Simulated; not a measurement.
A set of 12 reactions (isomerisation), with CCSD(T)/CBS values in kJ/mol:

```
                                       reaction      ΔE
              `C=C1CCC1` → `C1C[C@H]2C[C@@H]12`    31.4
      `N=[C]1[O][Al]1[Cl]` → `O=C=[N][AlH][Cl]`  -211.6
                    `C1=COCCC1` → `CC(=O)C1CC1`     7.2
                 `S[SiH]1C=C1` → `C1=CS[SiH2]1`   -61.4
                              `C=NBC` → `BCN=C`   172.8
                `CNB(C)[SiH3]` → `BN(C)[SiH2]C`   -58.5
                            `CCNBN` → `BN(C)CN`   174.4
                `CNB(C)[SiH3]` → `BN([SiH3])CC`   -18.8
              `FCC(F)OC(F)F` → `OCC(F)(F)C(F)F`    -3.9
`C[C@H]1[O][Ge@@H]1[F]` → `[F][GeH]1[CH2]C[O]1`   -93.8
      `C[SiH]1[CH2][SnH2]1` → `C=C[SiH2][SnH3]`    18.0
       `O[Si](F)O[SiH3]`• → `O[SiH](F)O[SiH2]`•   -23.0
```

Computed with an electronic-structure code on PBE0-D4/def2-TZVP structures; ΔE is electronic, products minus reactants. CCSD(T)/CBS is the MP2 limit (def2-TZVPP, def2-QZVPP) plus CCSD(T) − MP2 in def2-TZVPP, frozen cores. Functionals use def2-TZVPP. B3LYP here is the variant with VWN-RPA as its local correlation; programs differ in this. No spin–orbit coupling; open shells (•) take unrestricted orbitals. def2 core potentials past Kr. For Ge, Sn outer-core shells are correlated without core-valence functions, which leaves a few kJ/mol of doubt a bond. Scalar relativity is left out up to krypton. One conformer a species, not always the lowest.

**Question.** Give the mean, mean absolute and largest difference (level minus CCSD(T)/CBS, kJ/mol) for: PBE-D4, PBE0-D4, B3LYP-D4, ωB97X-V, ωB97M-V, B2PLYP, PBE, HF/def2-TZVPP, MP2/def2-TZVPP, SCS-MP2/def2-TZVPP, CCSD/def2-TZVPP, CCSD(T)/def2-TZVPP, HF/def2-QZVPP, SCS-MP2/def2-QZVPP. (Best estimate.)

**Answer.** The program gave:
| level | mean | mean absolute | largest |
| --- | --- | --- | --- |
| PBE-D4 | 6.6 | 10.0 | 23.9 |
| PBE0-D4 | 2.6 | 6.0 | 17.2 |
| B3LYP-D4 | 0.9 | 6.3 | -15.3 |
| ωB97X-V | -3.3 | 5.2 | -11.4 |
| ωB97M-V | -1.4 | 3.1 | -7.7 |
| B2PLYP | -0.3 | 5.0 | -13.8 |
| PBE | 7.5 | 10.6 | 26.8 |
| HF/def2-TZVPP | -12.1 | 20.3 | -70.6 |
| MP2/def2-TZVPP | -3.4 | 5.8 | -12.1 |
| SCS-MP2/def2-TZVPP | -5.3 | 6.0 | -16.9 |
| CCSD/def2-TZVPP | -3.1 | 4.2 | -12.6 |
| CCSD(T)/def2-TZVPP | -1.8 | 2.6 | -7.5 |
| HF/def2-QZVPP | -12.0 | 20.5 | -70.4 |
| SCS-MP2/def2-QZVPP | -4.3 | 5.1 | -14.6 |

The largest T1 diagnostic in the set is 0.017, for `N=[C]1[O][Al]1[Cl]` (customary mark 0.02).

CCSD(T)/CBS is a level of theory with its own doubt, and the functionals carry their triple-zeta basis error, so these figures describe this set and don't rank the functionals.

Wall times of runs on species here (6 to 15 atoms): PBE-D4/def2-TZVPP single point (23 runs), 1.2 to 6 s each on 2 to 4 threads, plus one NVIDIA H100 GPU for 2 of the runs; wB97X-V/def2-TZVPP single point (23 runs), 2.4 to 18 s each on 2 to 4 threads, plus one NVIDIA H100 GPU for 2 of the runs; MP2/def2-QZVPP single point (23 runs), 4.6 to 62 s each on 2 to 4 threads, plus one NVIDIA H100 GPU for 4 of the runs; PBE0-D4/def2-TZVP vibrational analysis (14 runs), 54 s to 7.2 min each on 2 to 4 threads, plus one NVIDIA H100 GPU for one of the runs. They ran on various AMD EPYC, Arm Neoverse and Intel Xeon processors (where recorded). Some hosts and some GPUs were shared with other jobs. The program was a development build.
